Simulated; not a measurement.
Reactions of C3H9BSi, SMILES `C=C([SiH3])BC`.

Computed with an electronic-structure code on PBE0-D4/def2-TZVP structures; ΔE is electronic, products minus reactants. CCSD(T)/CBS adds triple-zeta CCSD(T) − MP2 to the extrapolated MP2 energy (def2 sets, frozen cores). This one scheme is used for every species, atoms too. Functionals use def2-TZVPP. No spin–orbit coupling; open shells (•) take unrestricted orbitals. Spin–orbit coupling would lower the free atoms: a little for B, C, Si. def2 core potentials past Kr. Bonds to Br, I, Sb are less sure, by a few kJ/mol each and by 10 to 20 or more in all where they break to atoms, as the def2 sets lack core-valence functions. Scalar relativity is left out up to krypton. One conformer a species, not always the lowest.

| reaction | ωB97M-V (kJ/mol) | CCSD(T)/CBS(def2) (kJ/mol) |
| --- | --- | --- |
| `C=C([SiH3])BC` + CH₃NH₂ → `CBNC` + `C=C[SiH3]` | -127 | -125 |
| `C=C([SiH3])BC` + `N[SiH3]` → `CBN[SiH3]` + `C=C[SiH3]` | -111 | -110 |
| `C=C([SiH3])BC` + CH₃OH → `CBOC` + `C=C[SiH3]` | -129 | -126 |
| `C=C([SiH3])BC` + `[CH3][SbH2]` → `CB[CH2][SbH2]` + `C=C[SiH3]` | -12 | -16 |
| `C=C([SiH3])BC` + NH₃ → `C=C([SiH3])BN` + CH₄ | -138 | -135 |
| `C=C([SiH3])BC` + `CCCF` → `CBCCF` + `C=C(C)[SiH3]` | 12 | 15 |
| `C=C([SiH3])BC` + HI → `C=C(I)BC` + SiH₄ | 35 | 27 |
| `C=C([SiH3])BC` → B• + 3 C• + 9 H• + Si• | 5273 | 5245 |
| `C=C([SiH3])BC` + `CCN` → `CBC(C)N` + `C=C[SiH3]` | 26 | 27 |
| `C=C([SiH3])BC` + HBr → `C=C(Br)BC` + SiH₄ | 39 | 38 |

Largest T1 diagnostic: 0.014, for B•.

Wall times of runs on species here (2 to 15 atoms): PBE0-D4/def2-TZVPP single point (23 runs), 0.25 to 6 s each; wB97M-V/def2-TZVPP single point (23 runs), 0.9 to 23 s each; PBE0-D4/def2-TZVP relaxation (23 runs), 0.85 to 87 s each; PBE0-D4/def2-TZVP vibrational analysis (18 runs), 1.7 s to 3.3 min each. They ran on 2 to 4 threads of various AMD EPYC, Arm Neoverse and Intel Xeon processors (where recorded). Some hosts were shared, and the program was a development build.
